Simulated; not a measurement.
CoCl(CO)4 (CoC₄ClO₄). Charge 0, multiplicity 3. Geometry r2SCAN-D4/def2-SVP; atoms count from 1.

```
atom   x (Å)   y (Å)   z (Å)
 Co1   0.096  -0.085   0.033
 Cl2   1.813  -1.601   0.618
  C3  -1.126  -0.143  -1.367
  O4  -1.877  -0.181  -2.227
  C5  -0.415   1.506   0.844
  O6  -0.727   2.485   1.345
  C7  -0.823  -1.349   1.271
  O8  -1.238  -2.131   1.986
  C9   1.668   0.601  -0.985
 O10   2.629   0.897  -1.517
```

At PBE0-D4/def2-TZVP a singlet of charge 0 lies 0.27 eV below the triplet, each at its own geometry.

Q: Estimate the Mulliken populations from the PBE0/def2-TZVP orbitals of the program.

A: 
```csv
atom,charge (e),spin (α − β),d electrons
Co1,0.16,1.82,7.73
Cl2,-0.43,0.15,–
C3,-0.01,0.03,–
O4,-0.02,-0.04,–
C5,-0.01,0.03,–
O6,-0.02,-0.04,–
C7,0.17,0.06,–
O8,-0.01,-0.02,–
C9,0.17,0.06,–
O10,-0.01,-0.02,–
```
Mulliken values depend strongly on the basis.

Q: Where does the spin sit?

A: Summed by element: Co 1.82, Cl 0.15, C 0.17, O -0.13, of 2 unpaired in all. Largest on single atoms: Co1 1.82, Cl2 0.15, C7 0.06.

Q: And the Mayer bond orders between heavy atoms (over 0.3)?

A: Co1–Cl2 0.70 (2.36 Å); Co1–C3 0.82 (1.86 Å); Co1–C5 0.82 (1.86 Å); Co1–C7 0.64 (1.99 Å); Co1–C9 0.64 (1.99 Å); C3–O4 2.36 (1.14 Å); C5–O6 2.36 (1.14 Å); C7–O8 2.41 (1.14 Å); C9–O10 2.41 (1.14 Å).
